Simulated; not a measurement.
The numbers below are computed, except where a source is named.
Mt I, configuration [Rn] 5f14 6d7 7s2 (a chosen configuration; the ground configuration is not known).

Code: a radial shooting solver on a logarithmic mesh with Libxc functionals. Model: scalar-relativistic Kohn-Sham, Wu-Cohen GGA, spin-polarised, spherical densities, finite nucleus; open shells are filled with parallel spins first (spin-orbit coupling, left out, can overturn this in heavy ions); Fermi nuclear charge, rms radius 6.02 fm (estimated from 0.836 A^(1/3) + 0.57 fm).

Energy parts (eV):
total: -1186057.57
kinetic: 1533895.19
electron-nucleus: -3128940.55
Hartree: 426543.28
exchange-correlation: -17555.49

Orbitals (lengths in bohr, moments of r in powers of bohr; r(max) is where P^2 peaks):
orbital  occ.  eigenvalue (eV)    r(max)
1s down     1        -178456.3  0.005671
1s up       1        -178456.3  0.005671
2s up       1        -35839.56   0.03619
2s down     1        -35839.48   0.03619
2p up       3        -27455.35   0.03305
2p down     3        -27455.27   0.03305
3s up       1        -9526.198    0.1043
3s down     1        -9526.166    0.1043
3p up       3        -7279.567    0.1119
3p down     3        -7279.535    0.1119
3d up       5        -5832.291   0.09254
3d down     5        -5832.233   0.09254
4s up       1        -2672.545    0.2311
4s down     1        -2672.476    0.2311
4p up       3        -1944.626    0.2564
4p down     3        -1944.564    0.2564
4d up       5        -1393.535    0.2590
4d down     5        -1393.462    0.2590
4f up       7        -870.0199    0.2189
4f down     7        -869.9497    0.2189
5s up       1        -668.9992    0.4625
5s down     1        -668.8362    0.4625
5p up       3        -428.8130    0.5265
5p down     3        -428.6656    0.5265
5d up       5        -231.1347    0.5807
5d down     5        -230.9824    0.5807
6s up       1        -112.2774    0.9319
6s down     1        -111.5891    0.9305
6p up       3         -51.1503     1.135
5f up       7         -50.0237    0.6543
6p down     3         -49.9005     1.131
5f down     7         -49.6957    0.6540
7s up       1          -8.6384     2.261
7s down     1          -7.4722     2.292
6d up       5          -6.5743     1.538
6d down     2          -5.0652     1.535

The highest occupied level is 6d down at -5.065 eV. The spin density at the nucleus is -0.15 e/bohr^3 (1s -0.39, 2s -5.83, 3s 2.18, 4s 3.55, 5s -0.32, 6s -88.95, 7s 89.61). Summed over all electrons, <r^2> = 81.61 bohr^2, which gives a Langevin (diamagnetic) susceptibility term of -64.6 x 10^-6 cm^3/mol.

The run behind this took 0.49 s on one thread (processor not recorded).
